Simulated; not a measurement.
Reaction (formal exchange of groups at a Ga–Si bond): `C[SiH](N)[GaH2]` + `C1CO1` → `[GaH2][CH]1CO1` + `C[SiH2]N`

Calculated with an electronic-structure code (gas phase, PBE0-D4/def2-TZVP geometries, no zero-point term in ΔE). CCSD(T)/CBS is the MP2 limit (def2-TZVPP, def2-QZVPP) plus CCSD(T) − MP2 in def2-TZVPP, frozen cores. Functionals use def2-TZVPP. HSE06 is defined as in plane-wave codes. For Ga outer-core shells are correlated without core-valence functions, which leaves a few kJ/mol of doubt a bond. Scalar relativity is left out up to krypton. One conformer a species, not always the lowest.

```tsv
level	ΔE (kJ/mol)	difference from CCSD(T)/CBS
LDA (SPW92)	28.1	6.7
revPBE-D4	31.8	10.4
BLYP-D4	26.3	4.9
B97M-V	28.7	7.3
revPBE	31.6	10.2
HSE06	31.4	10.0
LC-ωPBE	25.8	4.4
RPA@PBE/def2-TZVPP	19.5	-1.9
MP2/def2-QZVPP	15.6	-5.8
CCSD/CBS(def2)	22.3	0.9
CCSD(T)/CBS	21.4	0
```

Largest T1 diagnostic among the species: 0.013.

Leaving LDA and LC-ωPBE aside and taking each functional with its dispersion term where it has one, the values, not all of them listed here, spread over 11.8 kJ/mol, from B2PLYP to PBE0-D4. LDA lies −3.1 kJ/mol from PBE without D4.

CCSD(T)/CBS has its own doubt, a few kJ/mol and more with outer-core shells, so smaller differences from it don't rank the levels.

Wall times of runs on species here (7 to 12 atoms): BLYP-D4/def2-TZVPP single point (4 runs), 0.8 to 2.6 s each; PBE0-D4/def2-TZVP vibrational analysis (4 runs), 15 s to 2.8 min each. They ran on 2 to 4 threads of Arm Neoverse V1 or Arm Neoverse V2 (where recorded). Some hosts were shared with other jobs. The program was a development build.
